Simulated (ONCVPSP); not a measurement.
**Reading a pseudo-wave (einsteinium)**

Columns: radius, all-electron u(r) and pseudo u(r) of the 6s shell (level -58.19 eV) of einsteinium in the configuration [Xe] 4f14 5d10 5f11 6s2 6p6 6d0.5 7s1.5; PBEsol, scalar-relativistic, ONCV scheme, ONCVPSP 4.0.1.

| r (bohr) | all-electron | pseudo |
| --- | --- | --- |
| 0.198 | 0.3749 | 0.0874 |
| 0.395 | -0.4431 | 0.2499 |
| 0.593 | -0.3360 | 0.4986 |
| 0.790 | 0.4717 | 0.7634 |
| 0.988 | 0.9656 | 0.9523 |
| 1.185 | 1.0729 | 1.0056 |
| 1.383 | 0.9685 | 0.9300 |
| 1.580 | 0.7896 | 0.7775 |
| 1.778 | 0.6060 | 0.6041 |
| 1.975 | 0.4489 | 0.4487 |
| 2.173 | 0.3238 | 0.3238 |
| 2.370 | 0.2300 | 0.2300 |
| 2.568 | 0.1611 | 0.1611 |
| 2.765 | 0.1120 | 0.1120 |
| 2.963 | 0.0773 | 0.0772 |
| 3.160 | 0.0531 | 0.0531 |
| 3.358 | 0.0363 | 0.0363 |
| 3.555 | 0.0248 | 0.0248 |
| 3.753 | 0.0168 | 0.0168 |
| 3.950 | 0.0114 | 0.0114 |
| 4.148 | 0.0077 | 0.0077 |
| 4.345 | 0.0052 | 0.0052 |
| 4.542 | 0.0035 | 0.0035 |
| 4.740 | 0.0024 | 0.0024 |
| 4.938 | 0.0016 | 0.0016 |
| 5.135 | 0.0011 | 0.0011 |

Task: How many radial nodes do the two functions have?

Result: The all-electron 6s function has n − l − 1 = 5 (the table is too coarse to show those close to the nucleus); the pseudo-wave has 0, since the states of the same l below it are removed with the core.

Task: At about which radius was the pseudo-wave matched?

Result: 2.10 bohr, where the columns begin to agree (steps of 0.20 bohr).

Task: Is the pseudo-wave norm-conserving?

Result: Yes: the ONCV scheme keeps the norm inside the radius equal to the all-electron one, which fixes the energy derivative of the logarithmic derivative at the level.

Time and hardware: the ONCVPSP run behind this needed 7.4 s of wall time on one thread (processor not recorded).
